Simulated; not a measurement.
Fm+, 99 electrons, occupied as [Rn] 5f12 7s1.

Calculated with a radial shooting solver on a logarithmic mesh with Libxc functionals: Dirac Kohn-Sham, exchange-only PBE, spin-unpolarised, spherical densities, finite nucleus; open shells fill j = l - 1/2 first; Fermi nuclear charge, rms radius 5.89 fm (estimated from 0.836 A^(1/3) + 0.57 fm).

Energy parts (hartree):
total: -34874.6189
kinetic: 44890.3936
electron-nucleus: -92043.2205
Hartree: 12832.5469
exchange: -554.3389

Orbitals (lengths in bohr, moments of r in powers of bohr; r(90%) holds 90 % of the orbital's charge):
| orbital | occ. | eigenvalue (hartree) | <r^2> | r(90%) | <r> | <r^4> |
|---|---|---|---|---|---|---|
| 1s1/2 | 2 | -5223.695 | 0.0002052 | 0.0225 | 0.01201 | 1.242e-07 |
| 2s1/2 | 2 | -1008.093 | 0.002977 | 0.0789 | 0.04948 | 0.00001609 |
| 2p1/2 | 2 | -976.4988 | 0.002004 | 0.0677 | 0.03950 | 8.904e-06 |
| 2p3/2 | 4 | -761.6492 | 0.003160 | 0.0828 | 0.05089 | 0.00001968 |
| 3s1/2 | 2 | -261.1436 | 0.01934 | 0.192 | 0.1294 | 0.0005712 |
| 3p1/2 | 2 | -246.3364 | 0.01719 | 0.184 | 0.1208 | 0.0004749 |
| 3p3/2 | 4 | -195.7622 | 0.02321 | 0.212 | 0.1412 | 0.0008436 |
| 3d3/2 | 4 | -172.4111 | 0.01722 | 0.188 | 0.1211 | 0.0005220 |
| 3d5/2 | 6 | -162.6920 | 0.01880 | 0.196 | 0.1270 | 0.0006113 |
| 4s1/2 | 2 | -69.71637 | 0.08819 | 0.400 | 0.2792 | 0.01113 |
| 4p1/2 | 2 | -62.79732 | 0.08690 | 0.400 | 0.2760 | 0.01106 |
| 4p3/2 | 4 | -49.06875 | 0.1126 | 0.454 | 0.3148 | 0.01838 |
| 4d3/2 | 4 | -38.13031 | 0.1096 | 0.456 | 0.3084 | 0.01837 |
| 4d5/2 | 6 | -35.69274 | 0.1174 | 0.471 | 0.3195 | 0.02099 |
| 4f5/2 | 6 | -21.27677 | 0.1062 | 0.464 | 0.3022 | 0.01954 |
| 4f7/2 | 8 | -20.59976 | 0.1098 | 0.471 | 0.3075 | 0.02082 |
| 5s1/2 | 2 | -16.12547 | 0.3604 | 0.800 | 0.5676 | 0.1814 |
| 5p1/2 | 2 | -13.26016 | 0.3837 | 0.830 | 0.5843 | 0.2091 |
| 5p3/2 | 4 | -9.70448 | 0.4980 | 0.946 | 0.6659 | 0.3532 |
| 5d3/2 | 4 | -5.50714 | 0.6025 | 1.06 | 0.7282 | 0.5457 |
| 5d5/2 | 6 | -4.98163 | 0.6499 | 1.10 | 0.7562 | 0.6370 |
| 6s1/2 | 2 | -2.39028 | 1.769 | 1.79 | 1.257 | 4.548 |
| 6p1/2 | 2 | -1.54218 | 2.225 | 2.03 | 1.404 | 7.516 |
| 6p3/2 | 4 | -1.00715 | 3.262 | 2.48 | 1.697 | 16.59 |
| 5f5/2 | 6 | -0.42217 | 1.523 | 1.79 | 1.104 | 5.646 |
| 5f7/2 | 6 | -0.35050 | 1.684 | 1.88 | 1.153 | 7.397 |
| 7s1/2 | 1 | -0.33263 | 14.41 | 5.23 | 3.575 | 318.0 |

The highest occupied level is 7s1/2 at -9.051 eV. The density falls to 0.001 e/bohr^3 at r = 4.39 bohr. Summed over all electrons, <r^2> = 68.31 bohr^2, which gives a Langevin (diamagnetic) susceptibility term of -54.1 x 10^-6 cm^3/mol. The electron density at the nucleus is 1.218e+07 e/bohr^3.

Time and hardware: the run behind this took 0.23 s (wall time) on one thread (processor not recorded).
